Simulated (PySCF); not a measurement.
Spectra and structures to be paired. Computed, not measured: TDDFT CAM-B3LYP/def2-SVPD, vertical, gas phase, core orbitals frozen in the response in PySCF 2.14.0, density-fitted response routines. Geometries: GFN2-xTB; one conformer of each isolated species. Triplets are in the Tamm–Dancoff approximation.

A. `S=[PH]1CCOCC1`
B. `O=C(Cl)C1=CC(Cl)=CS1`
C. `CC[C@@H](C)p1[pH][pH]1`
D. `PP1CCPCC1`
E. `C(F)([Si@@H]1C[C@H]1C)(F)F`

Lowest singlet levels (six at most, fewer where fewer were computed) with oscillator strengths:

1. 6.25 eV (f 0.001); 6.52 eV (f 0.232); 7.12 eV (f 0.002); 7.15 eV (f 0.005); 7.50 eV (f 0.020); 7.65 eV (f 0.012); T1 4.97 eV
2. 5.52 eV (f 0.003); 5.72 eV (f 0.000); 5.84 eV (f 0.009); 5.92 eV (f 0.010); 6.12 eV (f 0.001); 6.18 eV (f 0.000); T1 4.62 eV
3. 5.68 eV (f 0.167); 6.05 eV (f 0.035); 6.14 eV (f 0.060); 6.22 eV (f 0.001); 6.47 eV (f 0.011); 6.54 eV (f 0.044); T1 4.52 eV
4. 4.47 eV (f 0.128); 4.65 eV (f 0.000); 5.11 eV (f 0.189); 5.98 eV (f 0.001); 6.25 eV (f 0.000); 6.30 eV (f 0.017); T1 3.11 eV
5. 5.81 eV (f 0.004); 5.94 eV (f 0.017); 6.19 eV (f 0.028); 6.25 eV (f 0.029); 6.32 eV (f 0.020); 6.53 eV (f 0.050); T1 5.38 eV

Question: Match each spectrum to its molecule.

Answer: 1 = E, 2 = C, 3 = D, 4 = B, 5 = A.
- A: S1 at 5.81 eV, HOMO→LUMO (62%), HOMO→LUMO+4 (19%); Löwdin shares by element: HOMO sulfur 73%, phosphorus 15%, carbon 8% or more; LUMO carbon 20% or more, sulfur 13%, hydrogen 10% or more (atoms not listed hold the other 56%); HOMO -7.85 and LUMO 0.90 eV; point group Cs.
- B: S1 at 4.47 eV, HOMO→LUMO (95%); Löwdin shares by element: HOMO carbon 37% or more, chlorine 22% or more, sulfur 15% (atoms not listed hold the other 25%); LUMO carbon 46% or more, oxygen 15% (atoms not listed hold the other 38%); HOMO -8.90 and LUMO -1.69 eV; point group Cs, 2 of its 6 listed states under f = 0.0005.
- C: S1 at 5.52 eV, HOMO→LUMO (85%); Löwdin shares by element: HOMO phosphorus 89%; LUMO phosphorus 83%, hydrogen 4% or more; HOMO -8.36 and LUMO 0.59 eV.
- D: S1 at 5.68 eV, HOMO→LUMO (86%); Löwdin shares by element: HOMO phosphorus 76% or more, carbon 14% or more; LUMO phosphorus 44% or more, carbon 11% or more (atoms not listed hold the other 45%); HOMO -7.64 and LUMO 0.99 eV; point group Cs.
- E: S1 at 6.25 eV, HOMO→LUMO+1 (78%), HOMO→LUMO+2 (9%); Löwdin shares by element: HOMO carbon 53% or more, silicon 29% (atoms not listed hold the other 19%); LUMO silicon 32%, carbon 22% or more, hydrogen 13% or more (atoms not listed hold the other 34%); HOMO -8.58 and LUMO 0.80 eV.
A and D have S1 within 0.14 eV of each other; their strongest listed levels stand at 6.53 eV (f 0.050) and 5.68 eV (f 0.167).

Run times: 5 timed runs behind this (TDDFT CAM-B3LYP/def2-SVPD; inputs of 11 to 18 atoms) took 32 s to 2.3 min of wall time each (median 49 s), on one thread of AMD EPYC 9R45 or Arm Neoverse V2 (where recorded). Some hosts were shared, so the times are rough.
